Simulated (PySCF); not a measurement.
Structure problem from calculated spectra and properties.

Formula: C3H4ClN3.

- Rotational structure: rotational constants A, B, C: 3.584, 2.085, 1.329 GHz [GFN2-xTB]
- 1H NMR: chemical shifts (computed TMS as zero) by class: 10.70 (1 H), 2.47 (3 H) ppm [GIAO PBE0/pcSseg-1]
- UV, first state: lowest singlet excitation: 5.79 eV (214 nm, f = 0.007) [TDDFT PBE0/def2-SVPD]
- 13C NMR: chemical shifts (computed TMS as zero) by class: 143.6 (1 C), 135.4 (1 C), 10.1 (1 C) ppm [GIAO PBE0/pcSseg-1]
- Triplet: lowest triplet excitation (Tamm–Dancoff): 4.38 eV [TDA PBE0/def2-SVPD]
- Dipole: 5.31 D [PBE0/def2-SVPD]
- Polarisability: 67.6 au [PBE0/def2-SVPD]

Gas-phase values; electronic properties from PySCF, density fitting. Levels stand in brackets. Geometry: GFN2-xTB; no solvent, vibrations or thermal averaging. GFN2-xTB frequencies show an imaginary mode (71i cm⁻¹), so this geometry is no minimum at that level. NMR classes are plain means over equivalent atoms (diastereotopic ones count apart unless rotation or inversion swaps them), as if these changed places fast.

**Question.** Propose a structure and show how it fits.

**Answer.** Numbering: `[CH3:1][c:2]1[nH:3][n:4][n:5][c:6]1[Cl:7]`. Its formula, C3H4ClN3, gives 3 degrees of unsaturation: 1 ring and 2 π bonds in the structure found (Kekulé form). 3 carbons fall into 3 classes; from least to most shielded: aromatic C–Cl carbon [C6] (143.6 ppm), substituted aromatic carbon [C2] (135.4 ppm), benzylic-type carbon [C1] (10.1 ppm). Hydrogen classes from least to most shielded: 1 H on a pyrrole-type nitrogen, N3 (10.70 ppm), 3 H on a benzylic-type carbon, C1 (2.47 ppm). S1 is mainly HOMO−1→LUMO (weight 0.98); the largest Löwdin shares of the orbital it empties are 0.43 on a pyridine-type nitrogen, 0.31 on a pyridine-type nitrogen, 0.10 on the aromatic C–Cl carbon and 0.09 on the pyrrole-type nitrogen, of the orbital it fills 0.28 on a pyridine-type nitrogen, 0.21 on the pyrrole-type nitrogen, 0.19 on the substituted aromatic carbon and 0.16 on a pyridine-type nitrogen. By its constants the optimised geometry is an asymmetric top. Structure: `Cc1[nH]nnc1Cl`. Computed isomers that give other values at the same levels: `Cn1nncc1Cl` (13C chemical shifts (computed TMS as zero) by class: 137.6 (1 C), 135.6 (1 C), 35.0 (1 C) ppm); `Cn1cnnc1Cl` (13C chemical shifts (computed TMS as zero) by class: 149.9 (1 C), 147.1 (1 C), 31.4 (1 C) ppm); `Cn1cc(Cl)nn1` (13C chemical shifts (computed TMS as zero) by class: 148.2 (1 C), 127.7 (1 C), 36.8 (1 C) ppm). The assignments are read from this structure; whether some other isomer fits the data as well wasn't checked.

Wall time of the runs with 11 atoms in the input: PBE0/pcSseg-1 NMR shielding (4 runs), 15 to 48 s each; TDDFT PBE0/def2-SVPD, 57 s. They ran on one thread of Intel Xeon Platinum 8488C (where recorded). This isn't a like-for-like benchmark. Some hosts were shared, so the times are rough.
